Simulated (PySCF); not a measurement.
Telling isomers of C6H5Cl apart by NMR

One averaged value for each set of equivalent atoms, no solvent, single conformer, no relativistic terms. GFN2-xTB structure; σ from GIAO-PBE0/pcSseg-1; PySCF 2.14.0 with density-fitted response routines.

Scale: $^{1}$H (σ = 31.72 ppm) and $^{13}$C (σ = 186.93 ppm) against TMS (reference shieldings calculated alike). Where no couplings were computed, multiplicities follow the n + 1 count of equivalent neighbours, and m marks all less simple cases (inequivalent or close neighbours, rings, F or P nearby). Shifts are as computed. Against solution values, carbons near 30 ppm lie about +3 ppm off and those near 130 ppm about +5 ppm; carbons on Cl a further +6 ppm. Of 1211 compounds with measured shifts, 218 miss one by over three times the rms of a fit or turn the order of signals round; such compounds aren't used in these exercises. Carbons bonded to Cl come out too deshielded.

(1) Tabulate the signals of `C=C1C=CC=C1Cl`, `C#CC#CCCCl`, `C#C/C=C(\Cl)C=C` and their relative energies.

(2) What is the quickest way to tell C=C1C=CC=C1Cl from C#CC#CCCCl?

(3) What is the quickest way to tell C#CC#CCCCl from C#C/C=C(\Cl)C=C?

(4) What is the quickest way to tell C=C1C=CC=C1Cl from C#C/C=C(\Cl)C=C?

Results:

(1) 
| SMILES | carbon types | δC | δH | E rel. (kcal/mol) |
| --- | --- | --- | --- | --- |
| C=C1C=CC=C1Cl | 2×C 3×CH 1×CH2 | 156.1, 139.3, 137.3, 136.4, 133.6, 128.1 | 6.60 (m, 1H), 6.55 (br s, 1H), 6.48 (m, 1H), 6.24 (d, 1H), 6.24 (br s, 1H) | 0.0 |
| C#CC#CCCCl | 3×C 1×CH 2×CH2 | 77.2, 75.5, 73.6, 72.9, 48.2, 26.3 | 3.64 (t, 2H), 2.74 (t, 2H), 1.24 (s, 1H) | 48.4 |
| C#C/C=C(\Cl)C=C | 2×C 3×CH 1×CH2 | 158.8, 140.3, 128.9, 115.7, 101.8, 84.3 | 6.57 (m, 1H), 6.23 (m, 1H), 5.76 (d, 1H), 5.74 (m, 1H), 3.48 (d, 1H) | 36.3 |

Energies are electronic energies at PBE0/pcSseg-1 on these geometries, without zero-point or thermal terms, each for the one conformer computed, which needn't be the lowest.

(2) Both give the same number of carbon signals, but DEPT or the intensities differ. The first has a fully substituted alkene carbon (C) at 156.1 ppm, the second an alkyne carbon (C) at 75.5 ppm. Their most deshielded carbons lie at 156.1 and 77.2 ppm. In the proton spectra the most deshielded non-exchanging signals are 6.60 (m, 1H) and 3.64 (t, 2H).

(3) Both give the same number of carbon signals, but DEPT or the intensities differ. The first has an sp3 CH2 bonded to Cl at 48.2 ppm, the second a fully substituted alkene carbon (C) at 158.8 ppm. Their most deshielded carbons lie at 77.2 and 158.8 ppm. In the proton spectra the most deshielded non-exchanging signals are 3.64 (t, 2H) and 6.57 (m, 1H).

(4) Both give the same number of carbon signals, with the same numbers of each carbon type, so the positions decide. The first has a fully substituted alkene carbon (C) at 137.3 ppm, the second an alkyne carbon (C) at 84.3 ppm. Their most deshielded carbons lie at 156.1 and 158.8 ppm.

Time and hardware: 3 timed runs behind this (PBE0/pcSseg-1 NMR shielding; inputs of 12 atoms) needed 15 to 21 s of wall time each, on one thread of various Arm Neoverse and Intel Xeon processors. The hosts were shared, so the times are rough.
